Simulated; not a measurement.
Nudged elastic band run: C₂H₈FIn

input.yaml

```yaml
crystal:
  periodic: [false, false, false]
  atoms:
    - { symbol: In, position_ang: [0.026957, 0.265289, 0.297435] }
    - { symbol: H, position_ang: [1.257852, 0.736681, 1.511181] }
    - { symbol: C, position_ang: [0.07972, 1.364104, -1.554027] }
    - { symbol: C, position_ang: [-1.418096, -1.196944, 0.93815] }
    - { symbol: H, position_ang: [2.348934, -0.417299, 0.957781] }
    - { symbol: F, position_ang: [2.446913, -1.096922, 0.307521] }
    - { symbol: H, position_ang: [-0.659971, 0.996326, -2.26554] }
    - { symbol: H, position_ang: [1.069948, 1.285505, -2.006573] }
    - { symbol: H, position_ang: [-0.115561, 2.423519, -1.371116] }
    - { symbol: H, position_ang: [-2.165398, -0.727348, 1.583271] }
    - { symbol: H, position_ang: [-0.934109, -1.988467, 1.512217] }
    - { symbol: H, position_ang: [-1.937288, -1.644443, 0.089801] }
magnetization:
  spin_polarized: true
basis:
  gaussian: { orbitals: def2-mTZVP }
hamiltonian:
  xc: pbe0
  dispersion: d4
neb:
  order_check: false
  images: 7
  f_tol: 0.05
  max_iterations: 60
  optimiser: lbfgs
  climbing: immediate
  final_atoms:
    - { symbol: In, position_ang: [-0.02414117, -0.33659072, -0.356207] }
    - { symbol: H, position_ang: [1.68272586, 0.87726569, 1.8891447] }
    - { symbol: C, position_ang: [0.18741031, 1.36891722, -1.62965983] }
    - { symbol: C, position_ang: [-1.38486281, -1.31320567, 0.97410451] }
    - { symbol: H, position_ang: [2.0602403, 0.32785117, 1.55015628] }
    - { symbol: F, position_ang: [1.64609218, -1.4303163, -0.47342106] }
    - { symbol: H, position_ang: [-0.43697162, 1.26855564, -2.51909369] }
    - { symbol: H, position_ang: [1.2291673, 1.44553925, -1.9393355] }
    - { symbol: H, position_ang: [-0.10340682, 2.28508609, -1.11342608] }
    - { symbol: H, position_ang: [-2.04942746, -0.60464672, 1.46943776] }
    - { symbol: H, position_ang: [-0.81072244, -1.85723158, 1.72416918] }
    - { symbol: H, position_ang: [-1.99620263, -2.03122306, 0.42423173] }
  initial_path:
    images:
      - { positions_ang: [[0.026957, 0.265289, 0.297435], [1.257852, 0.736681, 1.511181], [0.07972, 1.364104, -1.554027], [-1.418096, -1.196944, 0.93815], [2.348934, -0.417299, 0.957781], [2.446913, -1.096922, 0.307521], [-0.659971, 0.996326, -2.26554], [1.069948, 1.285505, -2.006573], [-0.115561, 2.423519, -1.371116], [-2.165398, -0.727348, 1.583271], [-0.934109, -1.988467, 1.512217], [-1.937288, -1.644443, 0.089801]] }
      - { positions_ang: [[-0.01222674, 0.21629266, 0.2186589], [1.3271005, 0.68567219, 1.50173176], [0.11759729, 1.40630042, -1.58556815], [-1.42258839, -1.23590447, 0.98427066], [2.21661603, -0.36615032, 0.94406553], [2.31587782, -1.09609524, 0.25075489], [-0.57075654, 1.05228451, -2.34289055], [1.12869724, 1.34397065, -1.96794581], [-0.10940062, 2.44877813, -1.37104175], [-2.18407939, -0.75041811, 1.59329089], [-0.89419537, -1.94588789, 1.5964242], [-1.91274084, -1.75884153, 0.17835043]] }
      - { positions_ang: [[-0.05141049, 0.16729632, 0.1398828], [1.396349, 0.63466338, 1.49228253], [0.15547459, 1.44849684, -1.6171093], [-1.42708077, -1.27486494, 1.03039132], [2.08429807, -0.31500163, 0.93035006], [2.18484265, -1.09526848, 0.19398879], [-0.48154209, 1.10824302, -2.4202411], [1.18744649, 1.4024363, -1.92931861], [-0.10324024, 2.47403726, -1.37096751], [-2.20276078, -0.77348822, 1.60331077], [-0.85428173, -1.90330879, 1.6806314], [-1.88819368, -1.87324005, 0.26689985]] }
      - { positions_ang: [[-0.09059423, 0.11829998, 0.06110669], [1.4655975, 0.58365456, 1.48283329], [0.19335188, 1.49069326, -1.64865045], [-1.43157316, -1.31382541, 1.07651199], [1.9519801, -0.26385295, 0.91663458], [2.05380747, -1.09444172, 0.13722268], [-0.39232763, 1.16420153, -2.49759165], [1.24619573, 1.46090195, -1.89069142], [-0.09707985, 2.49929639, -1.37089326], [-2.22144218, -0.79655833, 1.61333066], [-0.8143681, -1.86072968, 1.7648386], [-1.86364653, -1.98763858, 0.35544928]] }
      - { positions_ang: [[-0.12977798, 0.06930364, -0.01766941], [1.534846, 0.53264575, 1.47338406], [0.23122918, 1.53288968, -1.6801916], [-1.43606554, -1.35278587, 1.12263265], [1.81966213, -0.21270427, 0.90291911], [1.92277229, -1.09361495, 0.08045658], [-0.30311317, 1.22016004, -2.5749422], [1.30494497, 1.5193676, -1.85206422], [-0.09091947, 2.52455551, -1.37081901], [-2.24012357, -0.81962845, 1.62335055], [-0.77445447, -1.81815058, 1.84904579], [-1.83909937, -2.1020371, 0.44399871]] }
      - { positions_ang: [[-0.10336878, -0.03216995, -0.10230381], [1.57181597, 0.61880074, 1.57732422], [0.22027446, 1.49189657, -1.66755865], [-1.42326486, -1.34289082, 1.08550061], [1.87980667, -0.07756541, 1.0647284], [1.85360226, -1.17779029, -0.05801283], [-0.33657778, 1.23225894, -2.56098007], [1.28600055, 1.50091051, -1.87388204], [-0.09404131, 2.46468816, -1.30647078], [-2.19244954, -0.76588301, 1.58487235], [-0.78352146, -1.82792083, 1.81782664], [-1.87837518, -2.08433359, 0.43905696]] }
      - { positions_ang: [[-0.07695958, -0.13364354, -0.1869382], [1.60878593, 0.70495572, 1.68126438], [0.20931974, 1.45090345, -1.65492571], [-1.41046418, -1.33299577, 1.04836858], [1.93995122, 0.05757345, 1.2265377], [1.78443224, -1.26196563, -0.19648224], [-0.3700424, 1.24435784, -2.54701795], [1.26705614, 1.48245342, -1.89569986], [-0.09716314, 2.4048208, -1.24212255], [-2.14477551, -0.71213758, 1.54639416], [-0.79258846, -1.83769108, 1.78660749], [-1.917651, -2.06663008, 0.43411522]] }
      - { positions_ang: [[-0.05055037, -0.23511713, -0.2715726], [1.6457559, 0.7911107, 1.78520454], [0.19836503, 1.40991033, -1.64229277], [-1.39766349, -1.32310072, 1.01123655], [2.00009576, 0.19271231, 1.38834699], [1.71526221, -1.34614096, -0.33495165], [-0.40350701, 1.25645674, -2.53305582], [1.24811172, 1.46399633, -1.91751768], [-0.10028498, 2.34495344, -1.17777431], [-2.09710149, -0.65839215, 1.50791596], [-0.80165545, -1.84746133, 1.75538833], [-1.95692681, -2.04892657, 0.42917347]] }
      - { positions_ang: [[-0.02414117, -0.33659072, -0.356207], [1.68272586, 0.87726569, 1.8891447], [0.18741031, 1.36891722, -1.62965983], [-1.38486281, -1.31320567, 0.97410451], [2.0602403, 0.32785117, 1.55015628], [1.64609218, -1.4303163, -0.47342106], [-0.43697162, 1.26855564, -2.51909369], [1.2291673, 1.44553925, -1.9393355], [-0.10340682, 2.28508609, -1.11342608], [-2.04942746, -0.60464672, 1.46943776], [-0.81072244, -1.85723158, 1.72416918], [-1.99620263, -2.03122306, 0.42423173]] }
```

Command:

```bash
$ dft run input.yaml --threads 4 --pin off --max-ram 5120MiB --backend cpu --events-out ev --progress --plain --runs-dir out
```

Output, in part (warnings, iteration lines, the closing report on the highest movable image, with atoms numbered from 0):

```
NEB end point (image 0): max|allowed force component| = 2.155e-2 eV/Å (the criterion of neb.relax_end_points is 1.000e-2)
NEB end point (image 8): max|allowed force component| = 1.248e-2 eV/Å (the criterion of neb.relax_end_points is 1.000e-2)
NEB iter   1: max|band force component| = 1.650e0 eV/Å  barrier→ = 0.5816 eV  barrier← = 1.1149 eV  CI = image 4  Δτ_max = 0.0311 Å  (262 SCF iters)
NEB iter   2: max|band force component| = 1.014e0 eV/Å  barrier→ = 0.5259 eV  barrier← = 1.0592 eV  CI = image 4  Δτ_max = 0.0635 Å  (227 SCF iters)
NEB iter   3: max|band force component| = 1.760e0 eV/Å  barrier→ = 0.4221 eV  barrier← = 0.9553 eV  CI = image 4  Δτ_max = 0.0333 Å  (221 SCF iters)
NEB iter   4: max|band force component| = 5.523e-1 eV/Å  barrier→ = 0.4034 eV  barrier← = 0.9366 eV  CI = image 4  Δτ_max = 0.0118 Å  (206 SCF iters)
NEB iter   5: max|band force component| = 5.040e-1 eV/Å  barrier→ = 0.3845 eV  barrier← = 0.9178 eV  CI = image 4  Δτ_max = 0.0793 Å  (188 SCF iters)
NEB iter   6: max|band force component| = 7.546e-1 eV/Å  barrier→ = 0.3096 eV  barrier← = 0.8428 eV  CI = image 4  Δτ_max = 0.0144 Å  (221 SCF iters)
NEB iter   7: max|band force component| = 4.108e-1 eV/Å  barrier→ = 0.3115 eV  barrier← = 0.8447 eV  CI = image 4  Δτ_max = 0.0176 Å  (205 SCF iters)
NEB iter   8: max|band force component| = 4.011e-1 eV/Å  barrier→ = 0.3190 eV  barrier← = 0.8523 eV  CI = image 4  Δτ_max = 0.0311 Å  (220 SCF iters)
NEB iter   9: max|band force component| = 5.192e-1 eV/Å  barrier→ = 0.3292 eV  barrier← = 0.8624 eV  CI = image 4  Δτ_max = 0.0099 Å  (213 SCF iters)
NEB iter  10: max|band force component| = 3.105e-1 eV/Å  barrier→ = 0.3284 eV  barrier← = 0.8616 eV  CI = image 4  Δτ_max = 0.0108 Å  (191 SCF iters)
NEB iter  11: max|band force component| = 2.114e-1 eV/Å  barrier→ = 0.3277 eV  barrier← = 0.8609 eV  CI = image 4  Δτ_max = 0.0257 Å  (195 SCF iters)
NEB iter  12: max|band force component| = 3.589e-1 eV/Å  barrier→ = 0.3252 eV  barrier← = 0.8584 eV  CI = image 4  Δτ_max = 0.0068 Å  (214 SCF iters)
NEB iter  13: max|band force component| = 1.401e-1 eV/Å  barrier→ = 0.3245 eV  barrier← = 0.8577 eV  CI = image 4  Δτ_max = 0.0054 Å  (181 SCF iters)
NEB iter  14: max|band force component| = 1.544e-1 eV/Å  barrier→ = 0.3236 eV  barrier← = 0.8568 eV  CI = image 4  Δτ_max = 0.0030 Å  (178 SCF iters)
NEB iter  15: max|band force component| = 1.044e-1 eV/Å  barrier→ = 0.3232 eV  barrier← = 0.8564 eV  CI = image 4  Δτ_max = 0.0108 Å  (169 SCF iters)
NEB iter  16: max|band force component| = 2.261e-1 eV/Å  barrier→ = 0.3215 eV  barrier← = 0.8547 eV  CI = image 4  Δτ_max = 0.0043 Å  (182 SCF iters)
NEB iter  17: max|band force component| = 8.365e-2 eV/Å  barrier→ = 0.3212 eV  barrier← = 0.8544 eV  CI = image 4  Δτ_max = 0.0040 Å  (168 SCF iters)
NEB iter  18: max|band force component| = 1.132e-1 eV/Å  barrier→ = 0.3207 eV  barrier← = 0.8540 eV  CI = image 4  Δτ_max = 0.0021 Å  (173 SCF iters)
NEB iter  19: max|band force component| = 7.869e-2 eV/Å  barrier→ = 0.3206 eV  barrier← = 0.8538 eV  CI = image 4  Δτ_max = 0.0063 Å  (164 SCF iters)
NEB iter  20: max|band force component| = 1.728e-1 eV/Å  barrier→ = 0.3198 eV  barrier← = 0.8531 eV  CI = image 4  Δτ_max = 0.0033 Å  (177 SCF iters)
NEB iter  21: max|band force component| = 6.871e-2 eV/Å  barrier→ = 0.3197 eV  barrier← = 0.8530 eV  CI = image 4  Δτ_max = 0.0035 Å  (166 SCF iters)
NEB iter  22: max|band force component| = 9.902e-2 eV/Å  barrier→ = 0.3194 eV  barrier← = 0.8527 eV  CI = image 4  Δτ_max = 0.0019 Å  (168 SCF iters)
NEB iter  23: max|band force component| = 6.315e-2 eV/Å  barrier→ = 0.3193 eV  barrier← = 0.8526 eV  CI = image 4  Δτ_max = 0.0046 Å  (157 SCF iters)
NEB iter  24: max|band force component| = 1.351e-1 eV/Å  barrier→ = 0.3190 eV  barrier← = 0.8522 eV  CI = image 4  Δτ_max = 0.0026 Å  (169 SCF iters)
NEB iter  25: max|band force component| = 5.532e-2 eV/Å  barrier→ = 0.3189 eV  barrier← = 0.8522 eV  CI = image 4  Δτ_max = 0.0030 Å  (166 SCF iters)
NEB iter  26: max|band force component| = 8.570e-2 eV/Å  barrier→ = 0.3187 eV  barrier← = 0.8520 eV  CI = image 4  Δτ_max = 0.0017 Å  (165 SCF iters)
NEB iter  27: max|band force component| = 5.058e-2 eV/Å  barrier→ = 0.3187 eV  barrier← = 0.8519 eV  CI = image 4  Δτ_max = 0.0036 Å  (156 SCF iters)
NEB iter  28: max|band force component| = 1.077e-1 eV/Å  barrier→ = 0.3184 eV  barrier← = 0.8517 eV  CI = image 4  Δτ_max = 0.0021 Å  (166 SCF iters)
NEB iter  29: max|band force component| = 4.496e-2 eV/Å  barrier→ = 0.3184 eV  barrier← = 0.8516 eV  CI = image 4  Δτ_max = 0.0445 Å  (158 SCF iters)
NEB iter  30: max|band force component| = 1.477e-1 eV/Å  barrier→ = 0.3150 eV  barrier← = 0.8483 eV  CI = image 4  Δτ_max = 0.0881 Å  (31 SCF iters)
NEB iter  31: max|band force component| = 9.514e-2 eV/Å  barrier→ = 0.3142 eV  barrier← = 0.8474 eV  CI = image 4  Δτ_max = 0.2000 Å  (214 SCF iters)
NEB iter  32: max|band force component| = 5.179e0 eV/Å  barrier→ = 0.4972 eV  barrier← = 1.0304 eV  CI = image 1  Δτ_max = 0.1015 Å  (216 SCF iters)
NEB iter  33: max|band force component| = 5.076e0 eV/Å  barrier→ = 0.4116 eV  barrier← = 0.9448 eV  CI = image 1  Δτ_max = 0.2000 Å  (209 SCF iters)
NEB iter  34: max|band force component| = 4.678e0 eV/Å  barrier→ = 0.3245 eV  barrier← = 0.8578 eV  CI = image 1  Δτ_max = 0.2000 Å  (211 SCF iters)
NEB iter  35: max|band force component| = 4.602e0 eV/Å  barrier→ = 0.3249 eV  barrier← = 0.8582 eV  CI = image 1  Δτ_max = 0.2000 Å  (212 SCF iters)
NEB iter  36: max|band force component| = 3.591e0 eV/Å  barrier→ = 0.2970 eV  barrier← = 0.8302 eV  CI = image 4  Δτ_max = 0.1998 Å  (209 SCF iters)
NEB iter  37: max|band force component| = 6.664e-1 eV/Å  barrier→ = 0.3792 eV  barrier← = 0.9124 eV  CI = image 5  Δτ_max = 0.2000 Å  (212 SCF iters)
NEB iter  38: max|band force component| = 1.672e0 eV/Å  barrier→ = 0.3480 eV  barrier← = 0.8812 eV  CI = image 5  Δτ_max = 0.1010 Å  (209 SCF iters)
NEB iter  39: max|band force component| = 1.182e0 eV/Å  barrier→ = 0.3300 eV  barrier← = 0.8633 eV  CI = image 5  Δτ_max = 0.0511 Å  (211 SCF iters)
NEB iter  40: max|band force component| = 4.281e-1 eV/Å  barrier→ = 0.3223 eV  barrier← = 0.8555 eV  CI = image 5  Δτ_max = 0.1001 Å  (214 SCF iters)
NEB iter  41: max|band force component| = 9.860e-1 eV/Å  barrier→ = 0.3185 eV  barrier← = 0.8518 eV  CI = image 5  Δτ_max = 0.0502 Å  (206 SCF iters)
NEB iter  42: max|band force component| = 3.596e-1 eV/Å  barrier→ = 0.3183 eV  barrier← = 0.8516 eV  CI = image 5  Δτ_max = 0.1004 Å  (198 SCF iters)
NEB iter  43: max|band force component| = 4.398e-1 eV/Å  barrier→ = 0.3178 eV  barrier← = 0.8511 eV  CI = image 5  Δτ_max = 0.0995 Å  (196 SCF iters)
NEB iter  44: max|band force component| = 4.649e-1 eV/Å  barrier→ = 0.3175 eV  barrier← = 0.8507 eV  CI = image 5  Δτ_max = 0.1006 Å  (206 SCF iters)
NEB iter  45: max|band force component| = 2.260e-1 eV/Å  barrier→ = 0.3173 eV  barrier← = 0.8505 eV  CI = image 5  Δτ_max = 0.1003 Å  (196 SCF iters)
NEB iter  46: max|band force component| = 2.815e-1 eV/Å  barrier→ = 0.3169 eV  barrier← = 0.8502 eV  CI = image 5  Δτ_max = 0.0502 Å  (209 SCF iters)
NEB iter  47: max|band force component| = 2.194e-1 eV/Å  barrier→ = 0.3167 eV  barrier← = 0.8499 eV  CI = image 5  Δτ_max = 0.0506 Å  (208 SCF iters)
NEB iter  48: max|band force component| = 1.703e-1 eV/Å  barrier→ = 0.3165 eV  barrier← = 0.8497 eV  CI = image 5  Δτ_max = 0.0254 Å  (196 SCF iters)
NEB iter  49: max|band force component| = 9.924e-2 eV/Å  barrier→ = 0.3163 eV  barrier← = 0.8496 eV  CI = image 5  Δτ_max = 0.0252 Å  (198 SCF iters)
NEB iter  50: max|band force component| = 5.788e-2 eV/Å  barrier→ = 0.3162 eV  barrier← = 0.8494 eV  CI = image 5  Δτ_max = 0.0252 Å  (190 SCF iters)
NEB iter  51: max|band force component| = 7.487e-2 eV/Å  barrier→ = 0.3161 eV  barrier← = 0.8494 eV  CI = image 5  Δτ_max = 0.0125 Å  (198 SCF iters)
NEB iter  52: max|band force component| = 6.433e-2 eV/Å  barrier→ = 0.3160 eV  barrier← = 0.8493 eV  CI = image 5  Δτ_max = 0.0125 Å  (174 SCF iters)
NEB iter  53: max|band force component| = 6.115e-2 eV/Å  barrier→ = 0.3159 eV  barrier← = 0.8492 eV  CI = image 5  Δτ_max = 0.0125 Å  (176 SCF iters)
NEB iter  54: max|band force component| = 4.445e-2 eV/Å  barrier→ = 0.3158 eV  barrier← = 0.8491 eV  CI = image 5  Δτ_max = 0.0000 Å  (381 SCF iters)
Total energy: -10090.88352792 eV, -370.8331298046 hartree
Atom 0 at     0.008319     0.038641     0.051409 Å, force    -0.000175    -0.000779    -0.001449 eV/Å
Atom 1 at     1.448534     0.530972     1.390559 Å, force    -0.001293     0.000030    -0.000347 eV/Å
Atom 2 at     0.180544     1.439708    -1.551968 Å, force    -0.003419    -0.003169     0.000649 eV/Å
Atom 3 at    -1.367175    -1.265708     1.036477 Å, force     0.000294    -0.001503    -0.000774 eV/Å
Atom 4 at     1.902832    -0.223774     0.884150 Å, force     0.000181     0.001623     0.001374 eV/Å
Atom 5 at     1.979522    -1.078116     0.058421 Å, force     0.001043     0.000131     0.000265 eV/Å
Atom 6 at    -0.514899     1.213504    -2.360575 Å, force    -0.000342     0.001432     0.000400 eV/Å
Atom 7 at     1.199562     1.403970    -1.937352 Å, force     0.000656     0.000522    -0.000758 eV/Å
Atom 8 at    -0.020241     2.451606    -1.196483 Å, force     0.003194     0.000499    -0.000007 eV/Å
Atom 9 at    -2.299520    -0.754545     1.279122 Å, force     0.000594     0.000550     0.001278 eV/Å
Atom 10 at    -0.918687    -1.641716     1.955355 Å, force     0.000218    -0.000060    -0.000326 eV/Å
Atom 11 at    -1.598891    -2.114542     0.390986 Å, force    -0.000952     0.000724    -0.000306 eV/Å
Dipole moment:    -0.595999     0.272301    -0.065658 e Å
```

The forces met the threshold. The band force fell under the threshold earlier too, but the program's further tests of the path sent the band on. The order of the point at the top wasn't checked. The orbitals were unrestricted but ended closed-shell.

Final band (atoms are numbered from 1 in the order of the input):

```json
{"image": "0", "path coordinate (Å)": "0.00", "energy (kcal/mol)": "0.0", "In1–H2 (Å)": "1.79", "H5–F6 (Å)": "0.95", "In1–F6 (Å)": "2.78"}
{"image": "1", "path coordinate (Å)": "0.46", "energy (kcal/mol)": "0.0", "In1–H2 (Å)": "1.80", "H5–F6 (Å)": "0.95", "In1–F6 (Å)": "2.77"}
{"image": "2", "path coordinate (Å)": "0.91", "energy (kcal/mol)": "0.2", "In1–H2 (Å)": "1.79", "H5–F6 (Å)": "0.95", "In1–F6 (Å)": "2.87"}
{"image": "3", "path coordinate (Å)": "1.37", "energy (kcal/mol)": "0.2", "In1–H2 (Å)": "1.80", "H5–F6 (Å)": "0.95", "In1–F6 (Å)": "2.72"}
{"image": "4", "path coordinate (Å)": "1.83", "energy (kcal/mol)": "1.6", "In1–H2 (Å)": "1.84", "H5–F6 (Å)": "0.97", "In1–F6 (Å)": "2.54"}
{"image": "5", "path coordinate (Å)": "2.28", "energy (kcal/mol)": "7.3", "In1–H2 (Å)": "2.03", "H5–F6 (Å)": "1.19", "In1–F6 (Å)": "2.27"}
{"image": "6", "path coordinate (Å)": "2.95", "energy (kcal/mol)": "-8.0", "In1–H2 (Å)": "2.45", "H5–F6 (Å)": "1.87", "In1–F6 (Å)": "2.04"}
{"image": "7", "path coordinate (Å)": "3.61", "energy (kcal/mol)": "-12.2", "In1–H2 (Å)": "2.96", "H5–F6 (Å)": "2.50", "In1–F6 (Å)": "2.00"}
{"image": "8", "path coordinate (Å)": "4.26", "energy (kcal/mol)": "-12.3", "In1–H2 (Å)": "3.07", "H5–F6 (Å)": "2.71", "In1–F6 (Å)": "2.00"}
```

Run time: 30 min on 4 threads of Arm Neoverse N1 (shared host), peak memory 0.41 GiB.
